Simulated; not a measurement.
Po XXX, 55 electrons, occupied as [Kr] 4d10 4f9.

Method: non-relativistic Kohn-Sham, PBE, spin-polarised, spherical densities, point nucleus; open shells are filled with parallel spins first (spin-orbit coupling, left out, can overturn this in heavy ions); relativity is left out, which matters for an element this heavy; computed with a radial shooting solver on a logarithmic mesh with Libxc functionals.

Energy parts (eV):
total: -551927.05
kinetic: 551836.46
electron-nucleus: -1260365.16
Hartree: 165882.13
exchange-correlation: -9280.48

Orbitals (lengths in bohr, moments of r in powers of bohr; <r^-3> diverges for s and p1/2):
| orbital | occ. | eigenvalue (eV) | <r^-3> |
|---|---|---|---|
| 1s up | 1 | -84001.69 | - |
| 1s down | 1 | -84001.70 | - |
| 2s up | 1 | -15003.88 | - |
| 2s down | 1 | -15003.47 | - |
| 2p up | 3 | -14497.04 | 21160 |
| 2p down | 3 | -14496.81 | 21160 |
| 3s up | 1 | -4307.636 | - |
| 3s down | 1 | -4300.153 | - |
| 3p up | 3 | -4065.913 | 4704 |
| 3p down | 3 | -4059.168 | 4716 |
| 3d up | 5 | -3615.206 | 845.0 |
| 3d down | 5 | -3610.444 | 847.1 |
| 4s up | 1 | -1622.411 | - |
| 4s down | 1 | -1614.649 | - |
| 4p up | 3 | -1514.155 | 1258 |
| 4p down | 3 | -1506.357 | 1251 |
| 4d up | 5 | -1314.961 | 209.2 |
| 4d down | 5 | -1306.902 | 207.6 |
| 4f up | 7 | -1047.981 | 52.99 |
| 4f down | 2 | -1038.766 | 52.71 |

The highest occupied level is 4f down at -1038.8 eV. For comparison, the ionisation energy in NIST's Atomic Spectra Database is 1060 eV (theoretical). In exact Kohn-Sham theory the highest level is minus the ionisation energy; the functional's error, spin-orbit coupling or QED terms that a run lacks, the filling of open shells and the uncertainty of a tabulated value can all part the two. The spin density at the nucleus is -5.78 e/bohr^3 (1s 0.02, 2s -1.84, 3s -10.99, 4s 7.03). Spin moment in Bohr magnetons: 5. Virial ratio -V/T = 2.00016. The electron density at the nucleus is 4.261e+05 e/bohr^3. Summed over all electrons, <r^2> = 5.317 bohr^2, which gives a Langevin (diamagnetic) susceptibility term of -4.21 x 10^-6 cm^3/mol. The density falls to 0.001 e/bohr^3 at r = 1.19 bohr.

The calculation behind this needed 0.15 s (wall time) on one thread (processor not recorded).
